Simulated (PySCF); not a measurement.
Compound: C₆H₆F₂.
SMILES: `FC1=C(F)CCC=C1`

Computed, not measured: TDDFT CAM-B3LYP/def2-SVPD, vertical, gas phase, core orbitals frozen in the response (PySCF 2.14.0, density-fitted response routines). One conformer (not necessarily the lowest) at the GFN2-xTB geometry, without solvent, vibrations or thermal averaging.

Computed states:

| state | E (eV) | f |
| --- | --- | --- |
| S1 | 4.87 | 0.121 |
| S2 | 5.96 | 0.012 |
| S3 | 6.27 | 0.012 |
| S4 | 6.96 | 0.0052 |
| S5 | 7.28 | 0.021 |
| S6 | 7.37 | 0.048 |
| S7 | 7.49 | 0.0010 |
| S8 | 7.66 | 0.014 |

Broadening: Gaussians 0.4 eV wide at half height, area fixed by f = 4.319×10⁻⁹ ∫ε dν̃. The width is an assumption, not a result. The curve ends short of the highest state used, and states not computed would add to its high-energy end.

Q: Give the broadened spectrum and its maxima.

A: 
(λ (nm), ε (L mol⁻¹ cm⁻¹)): (175.6, 1551), (177.7, 871), (179.7, 516), (181.8, 304), (183.9, 180), (186.0, 131), (188.1, 166), (190.2, 286), (192.3, 473), (194.4, 682), (196.5, 859), (198.6, 973), (200.6, 1028), (202.7, 1051), (204.8, 1049), (206.9, 1012), (209.0, 921), (211.1, 777), (213.2, 599), (215.3, 420), (217.4, 268), (219.5, 156), (221.5, 87), (223.6, 45), (225.7, 29), (227.8, 35), (229.9, 72), (232.0, 161), (234.1, 340), (236.2, 658), (238.3, 1168), (240.4, 1910), (242.4, 2838), (244.5, 3998), (246.6, 5247), (248.7, 6436), (250.8, 7403), (252.9, 8009), (255.0, 8175), (257.1, 7893), (259.2, 7230), (261.3, 6298), (263.3, 5282), (265.4, 4200), (267.5, 3198), (269.6, 2337), (271.7, 1642), (273.8, 1111), (275.9, 725), (278.0, 458), (280.1, 280), (282.2, 166), (284.2, 98), (286.3, 55), (288.4, 30), (290.5, 16)

Maxima: 255 nm (4.87 eV), ε about 8200, made up of S1 (100%); 204 nm (6.09 eV), ε about 1100, made up of S2 (59%) and S3 (41%) (ε in L mol⁻¹ cm⁻¹; maxima over ε = 5, shares over 10%). At its high-energy end, 7.06 eV, the curve is still rising (ε about 1500, from S4, S5 and S6).

Q: On this curve, what absorbance would a 10⁻⁵ mol/L sample give at 222 nm over a 1 cm path?

A: 222 nm is 5.585 eV, where ε is about 74 L mol⁻¹ cm⁻¹, so A = ε c l ≈ 0.00074 (Beer–Lambert, with the gas-phase spectrum and the assumed width).

Q: What would ε be at 4.87 eV, the highest of these maxima, with half the width (0.2 eV)?

A: About 16400 L mol⁻¹ cm⁻¹ against 8180, a factor of about 2.00; a lone state at its own centre would give exactly 2.

Q: Coming from long wavelengths, where does ε first pass 100 L mol⁻¹ cm⁻¹?

A: At about 284 nm (4.36 eV), 0.50 eV below S1.

The TDDFT CAM-B3LYP/def2-SVPD run behind this (14 atoms in its input) took 80 s on one thread of Arm Neoverse N1, with a peak memory of 0.96 GiB. The host was shared with other jobs.
